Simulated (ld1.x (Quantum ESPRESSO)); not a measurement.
**Pseudopotential generation for aluminium (Al): PAW, PBE, non-relativistic.**

```json
{
  "Element": "aluminium (Al)",
  "Generator": "ld1.x (Quantum ESPRESSO) 7.5",
  "Type": "PAW",
  "Functional": "PBE",
  "Relativity": "non-relativistic",
  "Frozen core": "[He]",
  "Valence charge": "11",
  "Reference configuration": "2s2 2p6 3s1.5 3p1.5",
  "Partial waves": "2s (bound): rcut 0.85, rcutus 0.95 bohr; 3s (bound): rcut 0.85, rcutus 0.95 bohr; 2p (bound): rcut 0.90, rcutus 1.05 bohr; 3p (bound): rcut 0.90, rcutus 1.05 bohr",
  "Local potential": "all-electron potential smoothed inside 0.90 bohr (lloc = -1)",
  "Core correction": "Bessel-smoothed model core inside 0.50 bohr",
  "Augmentation charge": "BESSEL, radius 0.85 bohr"
}
```

All-electron outer shells of the reference configuration (PBE, non-relativistic, ld1.x):

```csv
shell,level (eV),outermost node (bohr),outermost maximum (bohr)
1s,-1508.63,–,0.08
2s,-108.64,0.17,0.50
2p,-70.60,–,0.43
3s,-8.15,0.80,2.09
3p,-3.04,0.82,2.61
```

**Question.** Is the overlap operator S = 1 + Σ q|β⟩⟨β| positive definite (Bessel basis up to 400 Ry)?

**Answer.** No: its lowest eigenvalue is -0.037, in the s channel, so the generalised eigenproblem breaks down once the basis is large enough.

**Question.** Tests: 2s2 2p6 3s2 3p1; 2s2 2p6 3s2 3p0; 2s2 2p6 3s1 3p0; 2s1 2p6 3s2 3p1; 2s2 2p5 3s2 3p1; 2s2 2p6 3s2 3p0.5; 2s2 2p6 3s0 3p0. Which has the largest error in its energy relative to the reference configuration, and how large is it?

**Answer.** 2s2 2p5 3s2 3p1, with -26 meV (all-electron minus pseudo) on +80.33 eV.

The ghost test of this file was not conclusive. Its overlap operator is not positive definite in a basis up to 400 Ry (lowest eigenvalue s -0.04), so the file is unfit for use: the generalised eigenproblem breaks down once the basis is large enough, and its test numbers describe a broken file.

The calculation behind this took 1.2 s of wall time on one thread (processor not recorded).
